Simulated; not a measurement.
Fe III, 24 electrons, occupied as [Ar] 3d6 (the NIST ground configuration). Method: non-relativistic Kohn-Sham, TPSS, spin-polarised, spherical densities, point nucleus; open shells are filled with parallel spins first; meta-GGA in the generalised Kohn-Sham scheme; computed with a radial shooting solver on a logarithmic mesh with Libxc functionals.

Normalised radial functions P(r) = r R(r), r in bohr:

r,3s up
0.007423,0.1806
0.01073,0.2381
0.0155,0.3002
0.02239,0.3525
0.03235,0.3669
0.04637,0.3029
0.067,0.1138
0.0968,-0.2033
0.1399,-0.5398
0.2021,-0.6400
0.292,-0.2492
0.4218,0.5451
0.6046,1.1644
0.8736,1.1213
1.262,0.6059
1.824,0.1773
2.635,0.0237
3.807,0.0011

3s up: eigenvalue -112.94 eV, 2 radial nodes at r = 0.0776, 0.332 bohr, <r> = 0.819 bohr, 90 % of the charge inside 1.23 bohr.

Timing: the run behind this took 0.19 s on one thread (processor not recorded).
